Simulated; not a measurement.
H6InN (SMILES N.[InH3]) moved off its minimum; all values from the program, cores frozen in correlated methods. Elements past Kr take the def2 small-core potentials, without spin–orbit coupling.
(charge 0, multiplicity 1)
```xyz
8

In    -0.36412     0.01455     0.21588
H      0.65456    -0.81368     1.58333
H     -0.68298     1.69199     0.33719
H     -1.21945    -1.05795    -0.85990
N      1.59363     0.20006    -1.17978
H      1.42741     0.72567    -2.09810
H      2.04322    -0.64080    -1.39248
H      2.33114     0.81909    -0.66907
```

### Question
Give the forces (eV/Å), the total energy and the dipole at CCSD(T)/def2-TZVPPD.

### Answer

| atom | Fx | Fy | Fz |
|---|---|---|---|
| In1 | 0.952 | -1.013 | 0.743 |
| H2 | -0.629 | 0.470 | -0.675 |
| H3 | -0.165 | 0.560 | 0.063 |
| H4 | -0.207 | -0.101 | -0.089 |
| N5 | 0.617 | 4.358 | -0.120 |
| H6 | 0.267 | -1.124 | 1.629 |
| H7 | 0.829 | -1.651 | -0.459 |
| H8 | -1.665 | -1.500 | -1.092 |
Energy -247.5221 hartree, dipole 4.50 D.
